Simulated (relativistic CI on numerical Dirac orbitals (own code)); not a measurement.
Ts58+: computed level list

Method of calculation: Dirac-Coulomb-Breit CI, separate exchange-only KLI orbitals for each configuration, a model potential for QED, unscaled Slater integrals (own radial code, finite nucleus).

CI space (outside the closed core [Ar] 3d10): 4s2 4p6 4d10 4f13, 4s2 4p6 4d9 4f14, 4s2 4p6 4d10 4f12 5s, 4s2 4p6 4d10 4f11 5s2, 4s2 4p5 4d10 4f14, 4s2 4p6 4d10 4f12 5p, 4s2 4p6 4d10 4f11 5s 5p, 4s2 4p6 4d9 4f13 5s, 4s2 4p6 4d9 4f12 5s2, 4s2 4p6 4d10 4f12 5d, 4s2 4p6 4d8 4f14 5s, 4s2 4p6 4d10 4f11 5s 5d, 4s 4p6 4d10 4f14, 4s2 4p6 4d9 4f13 5p, 4s2 4p6 4d10 4f12 5f, 4s2 4p6 4d8 4f14 5p. Levels of other configurations are missing.

The lowest level is 4s2 4p6 4d10 4f13 2F°_7/2, with 100 % of that term; Hund's rules for 4s2 4p6 4d10 4f13 give 2F° with J = 7/2, in agreement.

```csv
No.,Configuration,Term,J,E (Ry),%,Next component (%),Landé g,Lifetime (s)
1,4s2 4p6 4d10 4f13,2F°,7/2,0.0000,100,,1.132,
2,4s2 4p6 4d10 4f13,2F°,5/2,3.5823,100,,0.845,1.08e-06
3,4s2 4p6 4d10 4f12 5s,4H,13/2,34.4376,92,8 2I,1.207,
4,4s2 4p6 4d10 4f12 5s,2H,11/2,34.6243,62,28 4H,1.076,
5,4s2 4p6 4d10 4f12 5s,4F,9/2,34.6359,62,35 2G,1.231,3.83e-07
6,4s2 4p6 4d10 4f12 5s,2F,7/2,34.7577,42,38 2G,1.033,1.42e-07
7,4s2 4p6 4d10 4f12 5s,2D,5/2,35.3363,52,32 4P,1.279,7.18e-08
8,4s2 4p6 4d10 4f12 5s,2D,3/2,35.3842,53,24 2P,0.895,3.88e-07
9,4s2 4p6 4d10 4f12 5s,2S,1/2,36.4421,47,38 4P,2.039,
10,4s2 4p6 4d10 4f12 5s,4H,11/2,38.0162,70,30 2H,1.109,6.99e-07
11,4s2 4p6 4d10 4f12 5s,4H,9/2,38.0211,72,22 2H,0.962,7.58e-07
12,4s2 4p6 4d10 4f12 5s,4F,7/2,38.2018,64,22 2G,1.070,4.18e-07
13,4s2 4p6 4d10 4f12 5s,2G,9/2,38.2572,38,32 4F,1.110,1.15e-06
14,4s2 4p6 4d10 4f12 5s,4F,5/2,38.3268,65,33 2F,0.969,5.70e-07
15,4s2 4p6 4d10 4f12 5s,2F,7/2,38.3589,55,19 4F,1.058,1.77e-07
16,4s2 4p6 4d10 4f12 5s,4P,5/2,38.8738,55,31 2F,1.290,4.37e-07
17,4s2 4p6 4d10 4f12 5s,4F,3/2,38.9160,36,32 2P,1.079,6.93e-07
18,4s2 4p6 4d10 4f12 5s,2I,13/2,38.9798,92,8 4H,1.079,
19,4s2 4p6 4d10 4f12 5s,2I,11/2,38.9986,91,8 2H,0.928,
20,4s2 4p6 4d10 4f12 5s,4P,3/2,39.2572,64,33 2P,1.558,
21,4s2 4p6 4d10 4f12 5s,2P,1/2,39.3838,67,32 4P,1.306,
22,4s2 4p6 4d10 4f12 5s,4H,7/2,41.6632,70,26 2G,0.730,3.13e-07
23,4s2 4p6 4d10 4f12 5s,2H,9/2,41.7860,47,26 4H,0.975,4.74e-07
24,4s2 4p6 4d9 4f14,2D,5/2,42.1465,100,,1.188,1.82e-13
25,4s2 4p6 4d10 4f12 5s,4F,3/2,42.2586,44,43 2D,0.690,3.27e-07
26,4s2 4p6 4d10 4f12 5s,2D,5/2,42.3044,41,28 2F,1.104,6.18e-10
27,4s2 4p6 4d10 4f12 5p,4G°,11/2,43.6011,55,23 2H°,1.180,1.10e-11
28,4s2 4p6 4d10 4f12 5s,2S,1/2,43.6343,53,30 4P,1.962,3.69e-07
29,4s2 4p6 4d10 4f12 5p,2I°,13/2,43.7245,43,26 4I°,1.103,1.06e-11
30,4s2 4p6 4d10 4f12 5p,2F°,7/2,43.7856,33,32 4D°,1.185,1.09e-11
31,4s2 4p6 4d10 4f12 5p,2G°,9/2,43.8719,36,27 2H°,1.080,1.06e-11
32,4s2 4p6 4d10 4f12 5p,2D°,3/2,44.4708,35,30 2P°,1.173,1.09e-11
33,4s2 4p6 4d10 4f12 5p,2F°,5/2,44.5194,45,26 2D°,1.005,1.07e-11
34,4s2 4p6 4d10 4f12 5p,2P°,1/2,45.5872,59,29 4D°,0.658,1.07e-11
35,4s2 4p6 4d10 4f12 5p,4I°,11/2,47.1793,52,20 2I°,0.988,1.06e-11
36,4s2 4p6 4d10 4f12 5p,4H°,9/2,47.1967,32,31 4G°,1.038,1.07e-11
37,4s2 4p6 4d10 4f12 5p,4G°,7/2,47.3608,29,26 2G°,1.028,1.08e-11
38,4s2 4p6 4d10 4f12 5p,2H°,9/2,47.4531,35,27 2G°,1.008,1.04e-11
39,4s2 4p6 4d10 4f12 5p,4F°,5/2,47.4611,39,27 4D°,1.113,1.07e-11
40,4s2 4p6 4d10 4f12 5p,2F°,7/2,47.5710,32,29 4G°,1.059,1.03e-11
41,4s2 4p6 4d10 4f12 5p,4P°,3/2,48.0085,25,22 2D°,1.203,1.08e-11
42,4s2 4p6 4d10 4f12 5p,2D°,5/2,48.1113,28,24 4D°,1.068,1.04e-11
43,4s2 4p6 4d10 4f12 5p,2K°,13/2,48.1318,66,29 2I°,0.975,1.06e-11
44,4s2 4p6 4d10 4f12 5p,2H°,11/2,48.2075,59,34 2I°,1.033,1.05e-11
45,4s2 4p6 4d10 4f12 5p,4P°,1/2,48.3498,51,28 4D°,1.777,1.09e-11
46,4s2 4p6 4d10 4f12 5p,4D°,3/2,48.5402,46,30 2P°,1.256,1.03e-11
47,4s2 4p6 4d10 4f12 5p,4I°,9/2,50.8333,51,35 2H°,0.830,1.07e-11
48,4s2 4p6 4d10 4f12 5p,2G°,7/2,51.0745,42,29 4H°,0.875,1.00e-11
49,4s2 4p6 4d10 4f12 5p,2F°,5/2,51.4415,44,33 4G°,0.847,1.05e-11
50,4s2 4p6 4d10 4f12 5p,2D°,3/2,51.5763,42,22 2P°,0.938,1.02e-11
51,4s2 4p6 4d10 4f12 5p,2P°,1/2,52.8453,63,26 4D°,0.654,1.04e-11
52,4s2 4p6 4d9 4f14,2D,3/2,54.0727,100,,0.786,1.07e-13
53,4s2 4p6 4d10 4f11 5s2,4I°,15/2,70.1680,72,25 2K°,1.149,2.47e-07
54,4s2 4p6 4d10 4f11 5s2,2G°,9/2,70.6571,47,33 4F°,1.136,8.30e-08
55,4s2 4p6 4d10 4f11 5s2,2H°,11/2,70.8737,50,39 4G°,1.133,2.96e-08
56,4s2 4p6 4d10 4f11 5s2,2P°,3/2,71.0006,39,38 2D°,1.155,1.32e-08
57,4s2 4p6 4d10 4f11 5s2,2D°,5/2,71.6230,59,17 4D°,1.147,1.85e-08
58,4s2 4p6 4d10 4f11 5s2,2F°,7/2,71.9918,51,19 4D°,1.142,3.10e-08
59,4s2 4p6 4d10 4f12 5p,2G°,9/2,72.3397,59,23 4G°,1.095,2.34e-13
60,4s2 4p6 4d10 4f12 5p,4I°,15/2,72.3998,91,9 2K°,1.178,1.49e-13
61,4s2 4p6 4d10 4f12 5p,2H°,11/2,72.4372,44,43 4G°,1.157,1.85e-13
62,4s2 4p6 4d10 4f12 5p,2G°,9/2,72.5920,43,39 4F°,1.170,1.91e-13
63,4s2 4p6 4d10 4f12 5p,2F°,7/2,72.6081,47,24 4D°,1.142,2.09e-13
64,4s2 4p6 4d10 4f12 5p,2D°,5/2,72.6467,40,38 2F°,1.038,2.10e-13
65,4s2 4p6 4d10 4f12 5p,4H°,13/2,72.6830,63,31 2I°,1.164,1.66e-13
66,4s2 4p6 4d10 4f12 5p,4G°,11/2,72.8661,50,41 2H°,1.166,1.54e-13
67,4s2 4p6 4d10 4f12 5p,2D°,5/2,73.1376,49,17 2F°,1.183,2.02e-13
68,4s2 4p6 4d10 4f12 5p,2P°,3/2,73.2796,45,25 2D°,1.145,2.06e-13
69,4s2 4p6 4d10 4f12 5p,2F°,7/2,73.5351,50,31 4D°,1.185,1.52e-13
70,4s2 4p6 4d10 4f12 5p,2P°,1/2,73.5388,60,18 4D°,0.821,1.76e-13
```

Energies count from the lowest computed level; ° marks odd parity; lifetimes are radiative, by E1, M1, E2, M2 decay to levels of this space only; some are left blank where a channel outside the calculation adds to the decay or the decay crosses a small, uncertain gap.

The mean weight of the leading LS term, summed over parents, in these 70 levels is 55 %, and that of the leading jj configuration (from the same eigenvectors) 99 %, so jj coupling describes them better and the LS labels are nominal.

At this charge energies of transitions that change n are usually good to better than 1 %, and those within a shell (Δn = 0) to a few per cent.

LS names give the leading component of a level, which can be under half, so a name can repeat, a term be missing and a line seem to break the LS rules.

Timing: the run behind this needed 1.9 s of wall time on one thread (processor not recorded).
